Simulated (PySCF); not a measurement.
# How a change of structure moves an absorption spectrum

Level of theory: TDDFT CAM-B3LYP/def2-SVPD, vertical, gas phase, core orbitals frozen in the response (PySCF 2.14.0, density-fitted response routines). Geometries: GFN2-xTB; one conformer of each isolated species. Triplets are in the Tamm–Dancoff approximation.

Parent: `CC[C@H](C)C(=O)F`, with lowest singlet excitation energy 5.97 eV, HOMO–LUMO gap 10.98 eV, HOMO energy -10.28 eV, lowest triplet energy 5.38 eV, LUMO energy 0.70 eV, mean static polarisability 63.5 au. Its spectrum: 5.97 eV (f 0.004); 8.51 eV (f 0.048); 8.59 eV (f 0.010); 8.66 eV (f 0.016); 8.83 eV (f 0.025).

Shifts from the parent:

| change | SMILES | Δ S1 (eV) | Δ gap (eV) | Δ HOMO (eV) | Δ T1 (eV) | Δ LUMO (eV) | Δ α (au) |
| --- | --- | --- | --- | --- | --- | --- | --- |
| CH3 replaced by H | CC(C)C(=O)F | +0.09 | +0.10 | -0.20 | +0.10 | -0.10 | -11.6 |
| H replaced by F | CC[C@@](C)(F)C(=O)F | +0.01 | -0.04 | -0.35 | +0.03 | -0.39 | +0.2 |
| CH3 replaced by vinyl | C=CC[C@H](C)C(=O)F | +0.09 | -1.18 | +1.05 | -0.88 | -0.12 | +11.2 |

(1) Predict the same shifts for this change: CH3 replaced by OCH3 (`COC[C@H](C)C(=O)F`).

## Answers

(1) Δ lowest singlet excitation energy +0.14 eV, Δ HOMO–LUMO gap -0.99 eV, Δ HOMO energy +0.98 eV, Δ lowest triplet energy +0.16 eV, Δ LUMO energy -0.01 eV, Δ mean static polarisability +5.4 au. Spectrum: 203 nm (f 0.002); 174 nm (f 0.004); 168 nm (f 0.022); 150 nm (f 0.003); 149 nm (f 0.027). All changes raise S1, and it rises most with CH3 replaced by OCH3 (+0.14 eV). S1 is simply the lowest singlet of each species and needn't be the same kind of state throughout.

Cost: 5 timed runs behind this (TDDFT CAM-B3LYP/def2-SVPD; inputs of 13 to 17 atoms) needed 26 s to 1.9 min of wall time each (median 66 s), on one thread of Arm Neoverse V1 or Arm Neoverse V2 (where recorded). Some hosts were shared with other jobs.
